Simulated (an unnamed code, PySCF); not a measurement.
Reaction R1 → P1, each structure at its B3LYP-D3(BJ)/def2-TZVP stationary point, reached from a drawn start; harmonic modes at that level show minima.
R1, GeH9NOSi (SMILES N.[SiH3][O][GeH3]) (charge 0, multiplicity 1):
```xyz
13

Si     1.921     0.997    -0.062
O      0.376     0.471     0.111
Ge    -1.195     0.928    -0.618
H      1.986     2.475     0.056
H      2.735     0.374     1.003
H      2.465     0.614    -1.389
H     -1.464    -0.036    -1.783
H     -2.237     0.780     0.497
H     -1.083     2.383    -1.108
N     -0.728    -2.441     0.945
H     -0.185    -1.593     0.828
H     -1.040    -2.739     0.028
H     -1.550    -2.212     1.491
```
P1, GeH9NOSi (SMILES N[SiH3].[OH][GeH3]) (charge 0, multiplicity 1):
```xyz
13

Si    -1.57178     0.89816    -0.73611
N     -0.03694     1.65877    -0.40996
H     -2.21216     0.63502     0.56929
H     -2.50063     1.70523    -1.56815
H     -1.28625    -0.36617    -1.44788
H     -0.04092     2.46769     0.19746
H      0.57040     1.84070    -1.19815
O      1.57956    -0.22008     1.19321
Ge     1.18495    -1.90524     0.76369
H      1.05729     0.41797     0.67203
H      2.06650    -2.77048     1.67411
H     -0.31275    -2.18888     1.01519
H      1.50264    -2.17250    -0.72473
```

P less R. No zero-point or thermal terms; no spin–orbit coupling. One arrangement of each flexible species, with no search for the lowest. No counterpoise correction.

Correlated levels freeze the cores. In cc and def2 sets filled d and f shells under p-block atoms count as core.

The values were computed with the unnamed code with Gaussian orbitals; PySCF for M06-2X and the D3/D4 terms. All values are computed, each at the level named.

Question: Estimate the reaction energy that BLYP/def2-TZVPPD returns for this input.

Answer: 9.6 kcal/mol

Question: Give the reaction energy at the level B2PLYP-D4/def2-TZVPPD.

Answer: 10.4 kcal/mol

Question: Predict the reaction energy from M06-2X/def2-TZVPPD.

Answer: 10.6 kcal/mol
